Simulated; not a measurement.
**Nudged elastic band run: F2H7O3PW**

The input (input.yaml):

```yaml
crystal:
  periodic: [false, false, false]
  atoms:
    - { symbol: W, position_ang: [-0.799932, -0.156931, 0.063636] }
    - { symbol: O, position_ang: [-0.941669, 0.070085, 1.88685] }
    - { symbol: H, position_ang: [-0.632288, 0.653288, 2.562976] }
    - { symbol: H, position_ang: [0.836119, -0.394901, 0.379914] }
    - { symbol: F, position_ang: [-0.837649, 1.728497, 0.051626] }
    - { symbol: O, position_ang: [-2.502347, -0.844723, -0.261791] }
    - { symbol: H, position_ang: [-2.774064, -1.75233, -0.309458] }
    - { symbol: F, position_ang: [-0.476056, -2.040735, 0.129879] }
    - { symbol: O, position_ang: [-0.254675, 0.062601, -1.68292] }
    - { symbol: H, position_ang: [0.277968, 0.645428, -2.201001] }
    - { symbol: P, position_ang: [3.753599, 2.534542, 1.419298] }
    - { symbol: H, position_ang: [3.77106, 1.190592, 0.982969] }
    - { symbol: H, position_ang: [2.806368, 2.970615, 0.464679] }
    - { symbol: H, position_ang: [2.809365, 2.324673, 2.451342] }
basis:
  gaussian: { orbitals: def2-SVP }
hamiltonian:
  xc: hf
neb:
  order_check: false
  images: 7
  f_tol: 0.05
  max_iterations: 60
  final_atoms:
    - { symbol: W, position_ang: [0.52013109, 0.6782867, -0.04267533] }
    - { symbol: O, position_ang: [-1.90006068, -0.86468119, 2.45456141] }
    - { symbol: H, position_ang: [-1.33025149, -1.43220237, 1.94552936] }
    - { symbol: H, position_ang: [1.8492338, 0.17647471, 0.811953] }
    - { symbol: F, position_ang: [-0.03480906, 2.25464228, -0.99760911] }
    - { symbol: O, position_ang: [-0.58530489, 1.18325957, 1.31113499] }
    - { symbol: H, position_ang: [-1.1932227, 0.66174113, 1.85423587] }
    - { symbol: F, position_ang: [0.14886244, -1.13751882, 0.56010345] }
    - { symbol: O, position_ang: [0.64534131, -0.10511402, -1.71807505] }
    - { symbol: H, position_ang: [0.4309078, 0.21543343, -2.58300582] }
    - { symbol: P, position_ang: [2.44100985, 2.25097627, 0.16950238] }
    - { symbol: H, position_ang: [3.55293173, 1.4252126, -0.07998656] }
    - { symbol: H, position_ang: [2.36898859, 2.86625488, -1.09252414] }
    - { symbol: H, position_ang: [-1.87795877, -1.18206418, 3.34485453] }
  initial_path:
    images:
      - { positions_ang: [[-0.799932, -0.156931, 0.063636], [-0.941669, 0.070085, 1.88685], [-0.632288, 0.653288, 2.562976], [0.836119, -0.394901, 0.379914], [-0.837649, 1.728497, 0.051626], [-2.502347, -0.844723, -0.261791], [-2.774064, -1.75233, -0.309458], [-0.476056, -2.040735, 0.129879], [-0.254675, 0.062601, -1.68292], [0.277968, 0.645428, -2.201001], [3.753599, 2.534542, 1.419298], [3.77106, 1.190592, 0.982969], [2.806368, 2.970615, 0.464679], [2.809365, 2.324673, 2.451342]] }
      - { positions_ang: [[-0.599921, -0.12230129, 0.05337252], [-0.70685092, 0.07381998, 1.99269836], [-0.70233202, 0.44489994, 2.58690329], [1.05711688, -0.30106108, 0.29106533], [-0.6278819, 1.75379756, 0.02347469], [-2.36173184, -0.63782689, -0.19124398], [-2.65007528, -1.33936308, 0.0100211], [-0.35734085, -1.99718214, 0.1239451], [-0.19044693, 0.02044072, -1.74104918], [0.34121752, 0.6515655, -2.22259808], [3.26549665, 2.3742357, 1.2652238], [3.53505051, 1.21545943, 1.13161786], [2.69789688, 2.85375581, 0.26223618], [2.33560129, 2.00046083, 2.352332]] }
      - { positions_ang: [[-0.39991, -0.08767158, 0.04310904], [-0.47203284, 0.07755497, 2.09854672], [-0.77237603, 0.23651189, 2.61083058], [1.27811477, -0.20722117, 0.20221666], [-0.4181148, 1.77909813, -0.00467662], [-2.22111668, -0.43093078, -0.12069696], [-2.52608657, -0.92639615, 0.3295002], [-0.23862569, -1.95362929, 0.11801121], [-0.12621887, -0.02171955, -1.79917835], [0.40446705, 0.657703, -2.24419516], [2.77739429, 2.21392941, 1.1111496], [3.29904102, 1.24032686, 1.28026673], [2.58942577, 2.73689663, 0.05979335], [1.86183759, 1.67624865, 2.253322]] }
      - { positions_ang: [[-0.199899, -0.05304187, 0.03284557], [-0.23721476, 0.08128995, 2.20439508], [-0.84242005, 0.02812383, 2.63475788], [1.49911265, -0.11338125, 0.11336799], [-0.20834771, 1.80439869, -0.03282793], [-2.08050151, -0.22403467, -0.05014995], [-2.40209785, -0.51342923, 0.6489793], [-0.11991054, -1.91007643, 0.11207731], [-0.0619908, -0.06387983, -1.85730753], [0.46771657, 0.66384049, -2.26579225], [2.28929194, 2.05362311, 0.9570754], [3.06303153, 1.26519429, 1.42891559], [2.48095465, 2.62003744, -0.14264947], [1.38807388, 1.35203648, 2.15431199]] }
      - { positions_ang: [[0.000112, -0.01841216, 0.02258209], [-0.00239668, 0.08502494, 2.31024344], [-0.91246407, -0.18026423, 2.65868517], [1.72011054, -0.01954133, 0.02451932], [0.00141939, 1.82969925, -0.06097923], [-1.93988635, -0.01713856, 0.02039707], [-2.27810914, -0.1004623, 0.9684584], [-0.00119539, -1.86652358, 0.10614341], [0.00223726, -0.1060401, -1.9154367], [0.53096609, 0.66997799, -2.28738933], [1.80118959, 1.89331681, 0.80300119], [2.82702204, 1.29006172, 1.57756446], [2.37248354, 2.50317825, -0.34509229], [0.91431018, 1.0278243, 2.05530199]] }
      - { positions_ang: [[0.13011677, 0.15576255, 0.00626774], [-0.47681268, -0.15240159, 2.34632294], [-1.01691092, -0.49324876, 2.48039622], [1.75239136, 0.02946268, 0.22137774], [-0.00763772, 1.93593501, -0.2951367], [-1.60124099, 0.28296097, 0.34308155], [-2.00688753, 0.09008856, 1.18990277], [0.03631907, -1.68427239, 0.21963342], [0.16301327, -0.10580858, -1.86609629], [0.50595152, 0.55634185, -2.36129345], [1.96114465, 1.98273168, 0.64462649], [3.00849946, 1.32384944, 1.1631767], [2.3716098, 2.59394741, -0.53195026], [0.21624294, 0.47535218, 2.37769013]] }
      - { positions_ang: [[0.26012154, 0.32993727, -0.01004662], [-0.95122868, -0.38982812, 2.38240243], [-1.12135778, -0.8062333, 2.30210727], [1.78467217, 0.07846669, 0.41823616], [-0.01669484, 2.04217077, -0.52929417], [-1.26259562, 0.5830605, 0.66576603], [-1.73566592, 0.28063942, 1.41134714], [0.07383352, -1.5020212, 0.33312343], [0.32378929, -0.10557706, -1.81675588], [0.48093695, 0.44270571, -2.43519757], [2.12109972, 2.07214654, 0.48625179], [3.18997688, 1.35763716, 0.74878895], [2.37073607, 2.68471656, -0.71880822], [-0.4818243, -0.07711994, 2.70007826]] }
      - { positions_ang: [[0.39012632, 0.50411198, -0.02636097], [-1.42564468, -0.62725466, 2.41848192], [-1.22580463, -1.11921783, 2.12381831], [1.81695299, 0.1274707, 0.61509458], [-0.02575195, 2.14840652, -0.76345164], [-0.92395026, 0.88316003, 0.98845051], [-1.46444431, 0.47119027, 1.6327915], [0.11134798, -1.31977001, 0.44661344], [0.4845653, -0.10534554, -1.76741546], [0.45592237, 0.32906957, -2.50910169], [2.28105478, 2.1615614, 0.32787708], [3.3714543, 1.39142488, 0.33440119], [2.36986233, 2.77548572, -0.90566618], [-1.17989154, -0.62959206, 3.0224664]] }
      - { positions_ang: [[0.52013109, 0.6782867, -0.04267533], [-1.90006068, -0.86468119, 2.45456141], [-1.33025149, -1.43220237, 1.94552936], [1.8492338, 0.17647471, 0.811953], [-0.03480906, 2.25464228, -0.99760911], [-0.58530489, 1.18325957, 1.31113499], [-1.1932227, 0.66174113, 1.85423587], [0.14886244, -1.13751882, 0.56010345], [0.64534131, -0.10511402, -1.71807505], [0.4309078, 0.21543343, -2.58300582], [2.44100985, 2.25097627, 0.16950238], [3.55293173, 1.4252126, -0.07998656], [2.36898859, 2.86625488, -1.09252414], [-1.87795877, -1.18206418, 3.34485453]] }
```

Launched with:

```bash
$ dft run input.yaml --threads 4 --pin off --max-ram 5120MiB --backend cpu --events-out ev --progress --plain --runs-dir out
```

Output, in part (warnings, iteration lines):

```
NEB end point (image 0): max|allowed force component| = 4.082e-2 eV/Å (the criterion of neb.relax_end_points is 1.000e-2)
NEB end point (image 8): max|allowed force component| = 1.424e-2 eV/Å (the criterion of neb.relax_end_points is 1.000e-2)
NEB iter   1: max|band force component| = 2.178e2 eV/Å  barrier→ = 41.7014 eV  barrier← = 41.4784 eV  Δτ_max = 0.2000 Å  (718 SCF iters)
NEB iter   2: max|band force component| = 5.722e1 eV/Å  barrier→ = 13.2746 eV  barrier← = 13.0516 eV  Δτ_max = 0.2000 Å  (374 SCF iters)
NEB iter   3: max|band force component| = 2.055e1 eV/Å  barrier→ = 4.8401 eV  barrier← = 4.6171 eV  Δτ_max = 0.2000 Å  (365 SCF iters)
NEB iter   4: max|band force component| = 1.024e1 eV/Å  barrier→ = 2.3657 eV  barrier← = 2.1427 eV  Δτ_max = 0.2000 Å  (357 SCF iters)
NEB iter   5: max|band force component| = 4.292e0 eV/Å  barrier→ = 1.7854 eV  barrier← = 1.5623 eV  Δτ_max = 0.2000 Å  (348 SCF iters)
NEB iter   6: max|band force component| = 5.222e0 eV/Å  barrier→ = 1.9967 eV  barrier← = 1.7737 eV  Δτ_max = 0.1990 Å  (341 SCF iters)
NEB iter   7: max|band force component| = 3.539e0 eV/Å  barrier→ = 1.8307 eV  barrier← = 1.6077 eV  Δτ_max = 0.2000 Å  (340 SCF iters)
NEB iter   8: max|band force component| = 2.222e0 eV/Å  barrier→ = 1.5607 eV  barrier← = 1.3377 eV  Δτ_max = 0.2000 Å  (332 SCF iters)
NEB iter   9: max|band force component| = 9.861e-1 eV/Å  barrier→ = 1.3538 eV  barrier← = 1.1308 eV  Δτ_max = 0.2000 Å  (335 SCF iters)
NEB iter  10: max|band force component| = 1.659e0 eV/Å  barrier→ = 1.0903 eV  barrier← = 0.8673 eV  Δτ_max = 0.1006 Å  (336 SCF iters)
NEB iter  11: max|band force component| = 1.842e0 eV/Å  barrier→ = 0.9747 eV  barrier← = 0.7517 eV  Δτ_max = 0.0506 Å  (330 SCF iters)
NEB iter  12: max|band force component| = 5.494e-1 eV/Å  barrier→ = 0.9188 eV  barrier← = 0.6958 eV  CI = image 4  Δτ_max = 0.1051 Å  (329 SCF iters)
NEB iter  13: max|band force component| = 1.099e0 eV/Å  barrier→ = 1.0531 eV  barrier← = 0.8301 eV  CI = image 4  Δτ_max = 0.0502 Å  (322 SCF iters)
NEB iter  14: max|band force component| = 1.144e0 eV/Å  barrier→ = 1.0316 eV  barrier← = 0.8086 eV  CI = image 4  Δτ_max = 0.1002 Å  (327 SCF iters)
NEB iter  15: max|band force component| = 9.667e-1 eV/Å  barrier→ = 0.9410 eV  barrier← = 0.7180 eV  CI = image 4  Δτ_max = 0.1991 Å  (328 SCF iters)
NEB iter  16: max|band force component| = 7.509e-1 eV/Å  barrier→ = 0.8330 eV  barrier← = 0.6100 eV  CI = image 4  Δτ_max = 0.1998 Å  (328 SCF iters)
NEB iter  17: max|band force component| = 1.530e0 eV/Å  barrier→ = 1.0178 eV  barrier← = 0.7948 eV  CI = image 4  Δτ_max = 0.1005 Å  (328 SCF iters)
NEB iter  18: max|band force component| = 1.635e0 eV/Å  barrier→ = 1.0372 eV  barrier← = 0.8142 eV  CI = image 4  Δτ_max = 0.2000 Å  (325 SCF iters)
NEB iter  19: max|band force component| = 2.517e0 eV/Å  barrier→ = 1.2171 eV  barrier← = 0.9941 eV  CI = image 4  Δτ_max = 0.1983 Å  (329 SCF iters)
NEB iter  20: max|band force component| = 3.212e0 eV/Å  barrier→ = 1.5769 eV  barrier← = 1.3539 eV  CI = image 4  Δτ_max = 0.2000 Å  (319 SCF iters)
NEB iter  21: max|band force component| = 4.157e0 eV/Å  barrier→ = 1.9194 eV  barrier← = 1.6963 eV  CI = image 4  Δτ_max = 0.1982 Å  (324 SCF iters)
NEB iter  22: max|band force component| = 5.079e0 eV/Å  barrier→ = 2.4642 eV  barrier← = 2.2412 eV  CI = image 4  Δτ_max = 0.2000 Å  (322 SCF iters)
NEB iter  23: max|band force component| = 5.278e0 eV/Å  barrier→ = 2.9142 eV  barrier← = 2.6912 eV  CI = image 4  Δτ_max = 0.2000 Å  (323 SCF iters)
NEB iter  24: max|band force component| = 5.123e0 eV/Å  barrier→ = 3.0534 eV  barrier← = 2.8304 eV  CI = image 4  Δτ_max = 0.2000 Å  (320 SCF iters)
NEB iter  25: max|band force component| = 4.642e0 eV/Å  barrier→ = 2.9765 eV  barrier← = 2.7535 eV  CI = image 4  Δτ_max = 0.2000 Å  (321 SCF iters)
NEB iter  26: max|band force component| = 2.054e0 eV/Å  barrier→ = 2.2792 eV  barrier← = 2.0562 eV  CI = image 4  Δτ_max = 0.2000 Å  (331 SCF iters)
NEB iter  27: max|band force component| = 1.733e0 eV/Å  barrier→ = 2.1442 eV  barrier← = 1.9212 eV  CI = image 4  Δτ_max = 0.0998 Å  (327 SCF iters)
NEB iter  28: max|band force component| = 1.396e0 eV/Å  barrier→ = 2.1260 eV  barrier← = 1.9030 eV  CI = image 4  Δτ_max = 0.1973 Å  (326 SCF iters)
NEB iter  29: max|band force component| = 1.106e0 eV/Å  barrier→ = 2.0469 eV  barrier← = 1.8239 eV  CI = image 4  Δτ_max = 0.1957 Å  (325 SCF iters)
NEB iter  30: max|band force component| = 1.084e0 eV/Å  barrier→ = 1.8900 eV  barrier← = 1.6670 eV  CI = image 4  Δτ_max = 0.1952 Å  (322 SCF iters)
NEB iter  31: max|band force component| = 7.630e-1 eV/Å  barrier→ = 1.7426 eV  barrier← = 1.5196 eV  CI = image 4  Δτ_max = 0.1946 Å  (316 SCF iters)
NEB iter  32: max|band force component| = 6.931e-1 eV/Å  barrier→ = 1.7692 eV  barrier← = 1.5462 eV  CI = image 4  Δτ_max = 0.2000 Å  (321 SCF iters)
NEB iter  33: max|band force component| = 8.872e-1 eV/Å  barrier→ = 1.8358 eV  barrier← = 1.6128 eV  CI = image 4  Δτ_max = 0.1000 Å  (320 SCF iters)
NEB iter  34: max|band force component| = 7.909e-1 eV/Å  barrier→ = 1.7041 eV  barrier← = 1.4811 eV  CI = image 4  Δτ_max = 0.1023 Å  (324 SCF iters)
NEB iter  35: max|band force component| = 8.811e-1 eV/Å  barrier→ = 1.7275 eV  barrier← = 1.5045 eV  CI = image 4  Δτ_max = 0.0499 Å  (327 SCF iters)
NEB iter  36: max|band force component| = 9.604e-1 eV/Å  barrier→ = 1.7730 eV  barrier← = 1.5500 eV  CI = image 4  Δτ_max = 0.1009 Å  (330 SCF iters)
NEB iter  37: max|band force component| = 1.429e0 eV/Å  barrier→ = 1.8403 eV  barrier← = 1.6173 eV  CI = image 4  Δτ_max = 0.1010 Å  (322 SCF iters)
NEB iter  38: max|band force component| = 1.530e0 eV/Å  barrier→ = 1.8226 eV  barrier← = 1.5996 eV  CI = image 4  Δτ_max = 0.2000 Å  (323 SCF iters)
NEB iter  39: max|band force component| = 1.774e0 eV/Å  barrier→ = 1.9889 eV  barrier← = 1.7659 eV  CI = image 4  Δτ_max = 0.2000 Å  (331 SCF iters)
NEB iter  40: max|band force component| = 3.126e0 eV/Å  barrier→ = 2.5965 eV  barrier← = 2.3735 eV  CI = image 4  Δτ_max = 0.1982 Å  (326 SCF iters)
NEB iter  41: max|band force component| = 2.588e0 eV/Å  barrier→ = 2.9493 eV  barrier← = 2.7263 eV  CI = image 4  Δτ_max = 0.1973 Å  (327 SCF iters)
NEB iter  42: max|band force component| = 2.199e0 eV/Å  barrier→ = 3.3894 eV  barrier← = 3.1664 eV  CI = image 4  Δτ_max = 0.1968 Å  (321 SCF iters)
NEB iter  43: max|band force component| = 1.613e0 eV/Å  barrier→ = 3.6873 eV  barrier← = 3.4643 eV  CI = image 4  Δτ_max = 0.1956 Å  (318 SCF iters)
NEB iter  44: max|band force component| = 1.172e0 eV/Å  barrier→ = 3.4162 eV  barrier← = 3.1932 eV  CI = image 4  Δτ_max = 0.1931 Å  (322 SCF iters)
NEB iter  45: max|band force component| = 1.383e0 eV/Å  barrier→ = 3.0167 eV  barrier← = 2.7936 eV  CI = image 4  Δτ_max = 0.1004 Å  (327 SCF iters)
NEB iter  46: max|band force component| = 1.225e0 eV/Å  barrier→ = 2.9107 eV  barrier← = 2.6877 eV  CI = image 4  Δτ_max = 0.1983 Å  (323 SCF iters)
NEB iter  47: max|band force component| = 8.767e-1 eV/Å  barrier→ = 2.7858 eV  barrier← = 2.5628 eV  CI = image 4  Δτ_max = 0.1563 Å  (324 SCF iters)
NEB iter  48: max|band force component| = 3.641e-1 eV/Å  barrier→ = 2.7676 eV  barrier← = 2.5446 eV  CI = image 4  Δτ_max = 0.1393 Å  (326 SCF iters)
NEB iter  49: max|band force component| = 2.342e-1 eV/Å  barrier→ = 2.7426 eV  barrier← = 2.5196 eV  CI = image 4  Δτ_max = 0.0826 Å  (322 SCF iters)
NEB iter  50: max|band force component| = 2.222e-1 eV/Å  barrier→ = 2.7349 eV  barrier← = 2.5119 eV  CI = image 4  Δτ_max = 0.1065 Å  (326 SCF iters)
NEB iter  51: max|band force component| = 3.284e-1 eV/Å  barrier→ = 2.7259 eV  barrier← = 2.5029 eV  CI = image 4  Δτ_max = 0.0537 Å  (327 SCF iters)
NEB iter  52: max|band force component| = 2.028e-1 eV/Å  barrier→ = 2.7169 eV  barrier← = 2.4939 eV  CI = image 4  Δτ_max = 0.0535 Å  (324 SCF iters)
NEB iter  53: max|band force component| = 2.114e-1 eV/Å  barrier→ = 2.7078 eV  barrier← = 2.4848 eV  CI = image 4  Δτ_max = 0.0536 Å  (327 SCF iters)
NEB iter  54: max|band force component| = 1.817e-1 eV/Å  barrier→ = 2.6995 eV  barrier← = 2.4765 eV  CI = image 4  Δτ_max = 0.1064 Å  (328 SCF iters)
NEB iter  55: max|band force component| = 2.206e-1 eV/Å  barrier→ = 2.6790 eV  barrier← = 2.4560 eV  CI = image 4  Δτ_max = 0.0536 Å  (326 SCF iters)
NEB iter  56: max|band force component| = 2.567e-1 eV/Å  barrier→ = 2.6640 eV  barrier← = 2.4409 eV  CI = image 4  Δτ_max = 0.0269 Å  (329 SCF iters)
NEB iter  57: max|band force component| = 2.796e-1 eV/Å  barrier→ = 2.6553 eV  barrier← = 2.4323 eV  CI = image 4  Δτ_max = 0.0536 Å  (330 SCF iters)
NEB iter  58: max|band force component| = 2.372e-1 eV/Å  barrier→ = 2.6370 eV  barrier← = 2.4140 eV  CI = image 4  Δτ_max = 0.1066 Å  (329 SCF iters)
NEB iter  59: max|band force component| = 3.523e-1 eV/Å  barrier→ = 2.5948 eV  barrier← = 2.3718 eV  CI = image 4  Δτ_max = 0.1074 Å  (325 SCF iters)
NEB iter  60: max|band force component| = 4.976e-1 eV/Å  barrier→ = 2.5682 eV  barrier← = 2.3452 eV  CI = image 4  Δτ_max = 0.1068 Å  (323 SCF iters)
Error: NEB band did not converge after 60 iterations: max|band force component| = 4.98e-1 eV/Å (threshold 5.0e-2); raise `neb.max_iterations` in a new run, which can start from the last band evaluated (`neb.initial_path`, with `crystal.atoms` and `neb.final_atoms` set to its first and last images), …
```

The run ended unconverged. The band didn't meet its force threshold, so its energies are provisional: the largest band force was still 0.50 eV/Å, and over the last iterations the top moved between 2.57 and 2.64 eV. Neighbouring images lie up to 3.0 Å apart, so the band is torn or far too coarse. Inner images lie below an end point, which means an intermediate or an end that isn't the lowest structure nearby. The orbitals stay closed-shell, which can raise the energy where a bond breaks towards radicals; this wasn't checked here.

Final band (atoms are numbered from 1 in the order of the input):

```csv
image,path coordinate (Å),energy (eV),W1–O2 (Å),P11–H14 (Å),W1–P11 (Å)
0,0.00,0.00,1.84,1.41,5.46
1,2.96,-0.02,1.84,1.41,5.43
2,5.91,-0.01,1.84,1.41,5.05
3,8.87,0.66,1.91,1.41,4.10
4,11.83,2.57,2.09,1.63,2.63
5,14.24,1.36,2.58,2.44,2.57
6,16.65,0.53,3.15,3.36,2.51
7,19.06,0.27,3.75,4.81,2.50
8,21.47,0.22,3.80,6.37,2.49
```

Time of the run: 13 min on 4 threads of Arm Neoverse V2, with other jobs on the host, peak memory 0.49 GiB.
